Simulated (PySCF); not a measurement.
# A barrier at the coupled-cluster level

Start structure (CH$_{4}$BFS, singlet), relaxed at PBE0-D4/def2-TZVP:

```json
{"atom": "B1", "x (Å)": "-0.2110", "y (Å)": "-0.0946", "z (Å)": "-0.4321"}
{"atom": "F2", "x (Å)": "-1.3610", "y (Å)": "0.1304", "z (Å)": "-1.0661"}
{"atom": "S3", "x (Å)": "1.0836", "y (Å)": "-1.0206", "z (Å)": "-1.2836"}
{"atom": "H4", "x (Å)": "0.4027", "y (Å)": "-1.2196", "z (Å)": "-2.4250"}
{"atom": "C5", "x (Å)": "-0.0121", "y (Å)": "0.4400", "z (Å)": "1.0177"}
{"atom": "H6", "x (Å)": "-0.1641", "y (Å)": "1.5241", "z (Å)": "1.0365"}
{"atom": "H7", "x (Å)": "-0.7752", "y (Å)": "0.0111", "z (Å)": "1.6755"}
{"atom": "H8", "x (Å)": "0.9689", "y (Å)": "0.2201", "z (Å)": "1.4389"}
```

The step: CH₄BFS ([CH3][B]([F])[SH]) → CH₃BS ([CH3][B][S]) + HF; bonds formed: F2–H4; bonds broken: B1–F2, S3–H4. Program: PySCF 2.14 with density fitting (its default auxiliary sets; JK sets also for MP2 and CCSD(T)). Basis: def2-TZVPP and def2-QZVPP. Cores are frozen in the correlated methods. Extrapolation: Hartree–Fock as exp(−7.88 √X), correlation as X^−2.97. Energies below are by CCSD(T) at an estimated basis limit (MP2 extrapolated from triple and quadruple zeta, plus CCSD(T) − MP2 in triple zeta).

Question: What are the electronic barrier and the energy of the step, from the start structure to the end structure? (To be estimated.)

Answer: The calculation gives: Barrier 2.255 eV; step energy 1.524 eV (uphill); reverse barrier, their difference, 0.731 eV. Barrier and step energy count from the start structure, the reverse barrier from the end structure.

The saddle point: One imaginary mode of 641i cm⁻¹.
```json
{"pair": "F2–H4", "start (Å)": "2.60", "saddle (Å)": "1.05", "end (Å)": "0.93"}
{"pair": "B1–F2", "start (Å)": "1.33", "saddle (Å)": "1.71", "end (Å)": "3.07"}
{"pair": "S3–H4", "start (Å)": "1.34", "saddle (Å)": "1.83", "end (Å)": "2.34"}
```

Zero-point energy (harmonic, PBE0-D4): ZPE is 1.450 eV at the start and 1.368 eV at the saddle, so the barrier goes from 2.255 to 2.172 eV.

First-order rate constant out of the start structure at 498 K by transition-state theory, with harmonic vibrational free energies alone and no tunnelling: ΔA‡ = 2.196 eV, so k = (kB T/h) exp(−ΔA‡/kB T) ≈ 10^-9 s⁻¹ (an order of magnitude at best: rotation, the number of equivalent paths and anharmonicity are left out).

The T1 diagnostic stays at or below 0.016.

Labels in which every atom is bracketed show which atoms are joined, not bond orders.

For scale, one of the runs: CCSD(T)/def2-TZVPP, 191 basis functions, launched by `OMP_NUM_THREADS=4 python run.py`. Hardware: 4 CPU threads of a Oxide Virtual Turin-like, shared host. Wall time 3.5 min; peak host memory 2.2 GiB.
